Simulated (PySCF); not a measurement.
Isomers of C7H3N3Se. Level of theory: PBE0-D3(BJ)/def2-SVP geometry optimisation, gas phase (PySCF 2.14.0). One conformer each; no zero-point energy, no entropy. No frequencies were run at this level. Point groups hold within 0.08 Å.

Task: Rank from lowest to highest electronic energy at this level (kcal/mol).
A. `N#CC1=C2N=N[Se]C2=CC=C1`
B. `N#CC1=C2[Se]N=NC2=CC=C1`

Result: B (0.0), A (1.6).

Neighbours under 2.5 kcal/mol apart (N#Cc1cccc2nn[se]c12 and N#Cc1cccc2[se]nnc12) can change places with a better method, another conformer or zero-point energy.

| SMILES | E (Eh) | E rel (kcal/mol) | dipole (D) | point group | A, B, C (MHz) |
| --- | --- | --- | --- | --- | --- |
| N#Cc1cccc2nn[se]c12 | -2832.93469 | 0.0 | 3.63 | Cs | 1163, 905.1, 509.0 |
| N#Cc1cccc2[se]nnc12 | -2832.93207 | 1.6 | 6.36 | Cs | 1644, 617.9, 449.2 |

Cost: of two timed runs behind this (PBE0-D3(BJ)/def2-SVP geometry optimisation; inputs of 14 atoms), the shorter took 1.7 min of wall time and the longer 1.8 min, on one thread of Arm Neoverse V2 or Intel Xeon Platinum 8488C. The hosts were shared, so the times are rough.
